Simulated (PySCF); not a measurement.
C$_{2}$H$_{8}$AlN (SMILES C[CH2][AlH][NH2]), singlet, at a GFN2-xTB geometry (such geometries of metal compounds can be far from the true shape).

Here is a job for PySCF.
```python
from pyscf import gto, scf, dft, solvent

mol = gto.M(
    atom='''
Al   -0.65561810    0.62379236    0.28047236
H    -2.05406485    1.24855277    0.10760609
C     0.28050885   -0.08036133   -1.34985206
C     0.85264919   -1.49798897   -1.17385262
H     1.10667603    0.57922373   -1.65652680
H    -0.41356800   -0.08183353   -2.20421347
H     0.05397944   -2.21607569   -0.99189897
H     1.53218490   -1.53596801   -0.32307271
H     1.40356078   -1.81798646   -2.05965156
N    -0.03194867    0.57564758    1.94326840
H    -0.52433137    0.96333919    2.74013049
H     0.84329095    0.19201605    2.28083534
''',
    basis='6-31g*',
    verbose=4,
)

mf = dft.RKS(mol)
mf.xc = 'pbe'
mf = mf.PCM()
mf.with_solvent.method = 'C-PCM'
mf.with_solvent.eps = 19.264
mf.kernel()
```

What does this run give for the HOMO-LUMO gap, nuclear repulsion energy, Mulliken (on the basis functions themselves) charges in atom order, HOMO energy, number of basis functions?


```yaml
HOMO-LUMO gap: 4.97 eV
nuclear_repulsion_energy: 152.3675 Eh
Mulliken (on the basis functions themselves) charges in atom order: Al1 0.52, H2 -0.13, C3 -0.53, C4 -0.50, H5 0.17, H6 0.17, H7 0.17, H8 0.17, H9 0.16, N10 -0.89, H11 0.35, H12 0.35
HOMO energy: -5.65 eV
number_of_basis_functions: 76
```
